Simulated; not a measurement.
Species: Nd XXXIX. Configuration: [Ne] 3s1 3p6 3d4 4d1 (not the ground configuration). Method: Dirac Kohn-Sham, PBEsol, spin-unpolarised, spherical densities, finite nucleus; open shells are shared between the two j in proportion to 2j + 1; Fermi nuclear charge, rms radius 4.9123 fm; computed with a radial shooting solver on a logarithmic mesh with Libxc functionals.

Normalised radial functions P(r) = r R(r) (large component), r in bohr:

r	3p3/2
0.001523	0.0069
0.001921	0.0108
0.002442	0.0170
0.003104	0.0266
0.003946	0.0414
0.005016	0.0640
0.006326	0.0967
0.008042	0.1466
0.01022	0.2191
0.013	0.3215
0.01652	0.4606
0.02083	0.6333
0.02649	0.8461
0.03367	1.0714
0.0428	1.2602
0.05441	1.3307
0.06862	1.1876
0.08724	0.7305
0.1109	-0.0533
0.141	-1.0218
0.1792	-1.8645
0.2278	-2.2275
0.2873	-1.9756
0.3653	-1.2913
0.4643	-0.5967
0.5903	-0.1816
0.7504	-0.0329
0.9464	-0.0034
1.203	-0.0001
1.529	0.0000

3p3/2: eigenvalue -2965.5 eV, 1 radial node at r = 0.109 bohr, <r> = 0.249 bohr, 90 % of the charge inside 0.369 bohr.

Run time: the run behind this took 0.07 s of wall time on one thread (processor not recorded).
